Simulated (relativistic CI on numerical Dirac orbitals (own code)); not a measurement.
**Md LVIII: computed level list**

Calculated at this level of theory: Dirac-Coulomb-Breit CI, orbitals from a KLI potential per configuration, model QED, unscaled Slater integrals (own radial code, finite nucleus).

Configuration list (outside the closed core [Ar] 3d10): 4s2 4p6 4d8, 4s2 4p6 4d7 4f, 4s2 4p5 4d9, 4s2 4p5 4d8 4f, 4s 4p6 4d9, 4s 4p6 4d8 4f, 4s2 4p6 4d7 5s, 4s2 4p6 4d6 4f 5s, 4s2 4p6 4d7 5p, 4s2 4p5 4d8 5s, 4s2 4p6 4d7 5f, 4s2 4p6 4d6 5s 5p, 4p6 4d9 4f, 4s2 4p6 4d7 6p, 4s 4p6 4d8 5p, 4p6 4d9 5p, 4p6 4d10, 4p5 4d10 4f, 4p6 4d9 5s, 4p5 4d10 5s, 4p5 4d9 4f 5s. Double excitations out of closed p, d and f shells are left out; levels of such configurations are missing from the list, as are those of other unlisted configurations, and high levels can miss mixing partners.

The lowest level is 4s2 4p6 4d8 3F_4, with 83 % of that term; Hund's rules for 4s2 4p6 4d8 give 3F with J = 4, in agreement.

```tsv
No.	Configuration	Term	J	E (Ry)	%	Next component (%)	jj configuration (%)
1	4s2 4p6 4d8	3F	4	0.0000	83	16 1G	4d5/2^4 (99)
2	4s2 4p6 4d8	1D	2	0.4233	48	43 3P	4d5/2^4 (100)
3	4s2 4p6 4d8	1S	0	1.4567	54	46 3P	4d5/2^4 (99)
4	4s2 4p6 4d8	3F	3	6.4938	100		4d3/2^3 4d5/2^5 (100)
5	4s2 4p6 4d8	3P	2	6.9486	51	28 3F	4d3/2^3 4d5/2^5 (99)
6	4s2 4p6 4d8	3P	1	7.1585	100		4d3/2^3 4d5/2^5 (100)
7	4s2 4p6 4d8	1G	4	7.1705	83	16 3F	4d3/2^3 4d5/2^5 (99)
8	4s2 4p6 4d8	3F	2	13.3406	63	31 1D	4d3/2^2 4d5/2^6 (100)
9	4s2 4p6 4d8	3P	0	14.5113	54	46 1S	4d3/2^2 4d5/2^6 (99)
10	4d7(2G) 4f	3G°	4	23.6445	29	15 5F°	4d5/2^3 4f5/2 (99)
11	4d7(4F) 4f	5G°	5	23.8239	26	22 3G°	4d5/2^3 4f5/2 (95)
12	4d7(2G) 4f	3F°	3	23.9147	22	18 5D°	4d5/2^3 4f5/2 (97)
13	4d7(2G) 4f	3P°	2	23.9569	26	23 5P°	4d5/2^3 4f5/2 (98)
14	4d7(2D) 4f	3F°	2	24.0673	45	24 3D°	4d5/2^3 4f5/2 (98)
15	4d7(4F) 4f	3H°	6	24.0815	25	21 3I°	4d5/2^3 4f5/2 (98)
16	4d7(4F) 4f	3I°	7	24.1301	33	21 3K°	4d5/2^3 4f5/2 (99)
17	4d7(2P) 4f	3D°	1	24.2580	61	12 5D°	4d5/2^3 4f5/2 (98)
18	4d7(2P) 4f	3G°	4	24.3831	30	21 1G°	4d5/2^3 4f5/2 (97)
19	4d7(2D) 4f	3G°	3	24.5428	30	30 3F°	4d5/2^3 4f5/2 (96)
20	4d7(2D) 4f	3P°	0	24.7815	62	30 5D°	4d5/2^3 4f5/2 (99)
21	4d7(2D) 4f	3F°	3	25.0971	33	18 3G°	4d5/2^3 4f5/2 (96)
22	4d7(2D) 4f	3H°	5	25.1535	26	21 1H°	4d5/2^3 4f5/2 (95)
23	4d7(2D) 4f	3P°	1	25.2558	34	29 3D°	4d5/2^3 4f5/2 (95)
24	4d7(2D) 4f	3G°	4	25.3616	29	21 3H°	4d5/2^3 4f5/2 (95)
25	4d7(2D) 4f	3D°	2	25.3646	31	24 3F°	4d5/2^3 4f5/2 (94)
26	4d7(2G) 4f	3H°	6	25.7734	46	30 5G°	4d5/2^3 4f7/2 (97)
27	4d7(4F) 4f	5I°	8	25.8766	53	40 3K°	4d5/2^3 4f7/2 (100)
28	4d7(4F) 4f	3D°	2	26.0291	31	22 1D°	4d5/2^3 4f7/2 (94)
29	4d7(2G) 4f	3I°	7	26.0771	43	41 5H°	4d5/2^3 4f7/2 (99)
30	4d7(2G) 4f	3D°	3	26.0879	30	19 3F°	4d5/2^3 4f7/2 (86)
31	4d7(2P) 4f	3G°	5	26.4325	51	17 3H°	4d5/2^3 4f7/2 (95)
32	4d7(2P) 4f	3F°	4	26.5181	39	20 4s2 4p5 4d9 3F°	4d5/2^3 4f7/2 (77)
33	4s2 4p6 4d7 4f	3D°	2	26.6443	19	17 1D°	4d5/2^3 4f7/2 (62)
34	4d7(2D) 4f	3F°	4	26.8996	31	18 1G°	4d5/2^3 4f7/2 (80)
35	4d7(2D) 4f	3H°	6	27.0016	51	26 5G°	4d5/2^3 4f7/2 (99)
36	4d7(2D) 4f	3F°	4	27.3361	33	19 5D°	4d5/2^3 4f7/2 (92)
37	4d7(2D) 4f	3P°	2	27.4168	28	22 1D°	4d5/2^3 4f7/2 (98)
38	4d7(2G) 4f	3P°	1	27.4400	31	21 3D°	4d5/2^3 4f7/2 (87)
39	4d7(2P) 4f	3G°	5	27.6420	24	22 3H°	4d5/2^3 4f7/2 (77)
40	4d7(2D) 4f	3G°	5	27.6710	42	18 5F°	4d5/2^3 4f7/2 (95)
41	4d7(2D) 4f	3D°	3	27.7443	38	19 3F°	4d5/2^3 4f7/2 (96)
42	4d7(2D) 4f	3F°	3	28.0549	23	22 3G°	4d5/2^3 4f7/2 (74)
43	4s2 4p5 4d9	3F°	4	28.1133	53	13 4s2 4p6 4d7 4f 3F°	4p3/2^3 4d5/2^5 (53)
44	4s2 4p5 4d9	3D°	3	28.4556	42	15 4s2 4p6 4d7 4f 3D°	4p3/2^3 4d5/2^5 (54)
45	4s2 4p5 4d9	1D°	2	28.4649	22	18 4s2 4p6 4d7 4f 3D°	4p3/2^3 4d5/2^5 (43)
```

Energies count from the lowest computed level; ° marks odd parity. Percentages are summed over parent terms; the parents shown are those of the largest component, closed shells are left out there. Filled j subshells are mostly left out of the jj labels.

The mean weight of the leading LS term, summed over parents, in these 45 levels is 42 %, and that of the leading jj configuration (from the same eigenvectors) 91 %, so jj coupling describes them better and the LS labels are nominal.

At this charge energies of transitions that change n are usually good to better than 1 %, and those within a shell (Δn = 0) to a few per cent.

LS names give the leading component of a level, which can be under half, so a name can repeat, a term be missing and a line seem to break the LS rules.

The calculation behind this took 4.5 s of wall time on one thread of Intel Xeon Platinum 8259CL (Skylake/Cascade Lake). The host was shared, so the time is rough.
